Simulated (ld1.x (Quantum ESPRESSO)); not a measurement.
**Plane-wave convergence, PAW potential for Np**

| Quantity | Value |
| --- | --- |
| Element | Np |
| Generator | ld1.x (Quantum ESPRESSO) 7.5 |
| Type | PAW |
| Functional | PW91 |
| Relativity | scalar-relativistic |
| Frozen core | [Rn] |
| Valence charge | 7 |
| Reference configuration | 5f4 6d1 7s0.5 7p0 (charge +1.5) |
| Partial waves | 7s (bound): rcut 3.25, rcutus 3.60 bohr; 7s channel at 1.7 Ry: rcut 3.25, rcutus 3.60 bohr; 7p (bound, empty): rcut 3.60, rcutus 4.15 bohr; 7p channel at -0.15 Ry: rcut 3.60, rcutus 4.15 bohr; 6d (bound): rcut 2.50, rcutus 2.75 bohr; 6d channel at 3.85 Ry: rcut 2.50, rcutus 2.75 bohr; 5f (bound): rcut 1.20, rcutus 1.50 bohr; 5f channel at -0.35 Ry: rcut 1.20, rcutus 1.50 bohr |
| Local potential | all-electron potential smoothed inside 2.60 bohr (lloc = -1) |
| Core correction | Bessel-smoothed model core, default radius (core density twice the valence density) |
| Augmentation charge | BESSEL, radius 1.20 bohr |

The pseudo-atom Hamiltonian at the reference potential is diagonalised in spherical Bessel functions j_l(qr) that vanish at 20 bohr, with q² up to the cutoff. All-electron valence levels (Ry): 7s -0.9016, 7p -0.5716, 6d -0.8130, 5f -1.0222.

Task: How do the lowest levels (Ry) of each channel move with the cutoff, and are there ghosts?

Result:

```json
{"cutoff (Ry)": "8", "s #1": "-3.2565", "s #2": "-0.9015", "s #3": "-0.3400", "p #1": "-0.5716", "p #2": "-0.2608", "p #3": "-0.2233", "d #1": "-0.7930", "f #1": "-0.2192", "f #2": "-0.0941", "Σ f·Δε (mRy)": "3232.6"}
{"cutoff (Ry)": "18", "s #1": "-3.3353", "s #2": "-0.9016", "s #3": "-0.3400", "p #1": "-0.6945", "p #2": "-0.5716", "p #3": "-0.2233", "d #1": "-0.8129", "f #1": "-0.2565", "f #2": "-0.1198", "Σ f·Δε (mRy)": "3063.5"}
{"cutoff (Ry)": "35", "s #1": "-3.3359", "s #2": "-0.9016", "s #3": "-0.3400", "p #1": "-0.7019", "p #2": "-0.5716", "p #3": "-0.2233", "d #1": "-0.8130", "f #1": "-0.8394", "f #2": "-0.1923", "Σ f·Δε (mRy)": "731.5"}
{"cutoff (Ry)": "50", "s #1": "-3.3359", "s #2": "-0.9016", "s #3": "-0.3400", "p #1": "-0.7019", "p #2": "-0.5716", "p #3": "-0.2233", "d #1": "-0.8130", "f #1": "-1.0103", "f #2": "-0.1960", "Σ f·Δε (mRy)": "47.8"}
{"cutoff (Ry)": "80", "s #1": "-3.3359", "s #2": "-0.9016", "s #3": "-0.3400", "p #1": "-0.7019", "p #2": "-0.5716", "p #3": "-0.2233", "d #1": "-0.8130", "f #1": "-1.0215", "f #2": "-0.1963", "Σ f·Δε (mRy)": "3.3"}
{"cutoff (Ry)": "120", "s #1": "-3.3359", "s #2": "-0.9016", "s #3": "-0.3400", "p #1": "-0.7019", "p #2": "-0.5716", "p #3": "-0.2233", "d #1": "-0.8130", "f #1": "-1.0222", "f #2": "-0.1963", "Σ f·Δε (mRy)": "0.5"}
{"cutoff (Ry)": "400", "s #1": "-3.3359", "s #2": "-0.9016", "s #3": "-0.3400", "p #1": "-0.7019", "p #2": "-0.5716", "p #3": "-0.2233", "d #1": "-0.8130", "f #1": "-1.0223", "f #2": "-0.1963", "Σ f·Δε (mRy)": "0.0"}
```

Result: ghost states, extra bound levels that the all-electron valence spectrum of the same l lacks: s at -45.4 eV, p at -9.6 eV (a true bound ghost makes a file unfit for plane-wave use); 10 mRy is reached at 60 Ry and 1 mRy at 100 Ry.

Test run stopped at test 1 of 7 (negative rho).

Timing: the calculation behind this took 1.4 s (wall time) on one thread (processor not recorded).
